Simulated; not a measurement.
`[GaH2][CH2][GeH3]` + `C=C(F)Cl` → `C=[C](F)[GaH2]` + `Cl[CH2][GeH3]`  (formal exchange of groups at a Ga–C bond)

Isolated molecules relaxed with PBE0-D4/def2-TZVP; ΔE leaves out vibrations. CCSD(T)/CBS is the MP2 limit (def2-TZVPP, def2-QZVPP) plus CCSD(T) − MP2 in def2-TZVPP, frozen cores. DFT in def2-TZVPP. B3LYP here is the variant with VWN-RPA as its local correlation; programs differ in this. HSE06 is defined as in plane-wave codes. For Ga, Ge outer-core shells are correlated without core-valence functions, which leaves a few kJ/mol of doubt a bond. Scalar relativity is left out up to krypton.

```
             level  ΔE (kJ/mol)  difference from CCSD(T)/CBS
       LDA (SPW92)         29.7                         14.5
            PBE-D4         21.2                          6.0
         revPBE-D4         19.3                          4.1
           BLYP-D4         11.8                         -3.4
         r2SCAN-D4         22.8                          7.6
            B97M-V         22.1                          6.9
           PBE0-D4         21.6                          6.4
          B3LYP-D4         13.2                         -2.0
        r2SCANh-D4         22.7                          7.5
        r2SCAN0-D4         22.5                          7.3
      CAM-B3LYP-D4         13.8                         -1.4
           ωB97X-V         14.8                         -0.4
           ωB97M-V         15.8                          0.6
            B2PLYP         14.5                         -0.7
          PBE-QIDH         21.9                          6.7
               PBE         20.4                          5.2
            revPBE         17.9                          2.7
              BLYP         10.4                         -4.8
              PBE0         20.8                          5.6
             B3LYP         12.0                         -3.2
           r2SCANh         22.4                          7.2
           r2SCAN0         22.2                          7.0
             HSE06         20.9                          5.7
             BHLYP         11.0                         -4.2
         CAM-B3LYP         13.0                         -2.2
           LC-ωPBE         20.5                          5.3
RPA@PBE/def2-TZVPP         12.5                         -2.7
       HF/def2-SVP          4.3                        -10.9
      MP2/def2-SVP         25.7                         10.5
     CCSD/def2-SVP         18.1                          2.9
     HF/def2-TZVPP          4.4                        -10.8
    MP2/def2-TZVPP         22.7                          7.5
SCS-MP2/def2-TZVPP         17.3                          2.1
   CCSD/def2-TZVPP         15.8                          0.6
CCSD(T)/def2-TZVPP         17.4                          2.2
     HF/def2-QZVPP          3.5                        -11.7
    MP2/def2-QZVPP         21.2                          6.0
SCS-MP2/def2-QZVPP         15.5                          0.3
      HF/CBS(def2)          3.4                        -11.8
     MP2/CBS(def2)         20.6                          5.4
       CCSD(T)/CBS         15.2                            0
```

Largest T1 diagnostic among the species: 0.013.

At CCSD(T), def2-SVP lies +4.3 kJ/mol from the extrapolated value and def2-TZVPP +2.1 kJ/mol. Leaving LDA and LC-ωPBE aside and taking each functional with its dispersion term where it has one, the values spread over 10.9 kJ/mol, from BLYP-D4 to r2SCAN-D4. LDA lies +9.3 kJ/mol from PBE without D4. In def2-TZVPP, CCSD(T) changes the Hartree–Fock value by +13.0 kJ/mol (the triples alone add +1.6 kJ/mol) and MP2 changes it by +18.3 kJ/mol.

CCSD(T)/CBS has its own doubt, a few kJ/mol and more with outer-core shells, so smaller differences from it don't rank the levels.

Wall times of runs on species here (6 to 10 atoms): BLYP-D4/def2-TZVPP single point (4 runs), 0.7 to 2.2 s each; LC-wPBE/def2-TZVPP single point (3 runs), 1 to 2.9 s each; B3LYP-D4/def2-TZVPP single point (4 runs), 1.6 to 4.9 s each; r2SCANh-D4/def2-TZVPP single point (4 runs), 1.6 to 6 s each; MP2/def2-QZVPP single point (4 runs), 7.5 to 21 s each; PBE0-D4/def2-TZVP vibrational analysis (4 runs), 45 s to 1.8 min each. They ran on 2 to 4 threads of various AMD EPYC and Arm Neoverse processors (where recorded). Some hosts were shared, so the times are rough. The program was a development build.
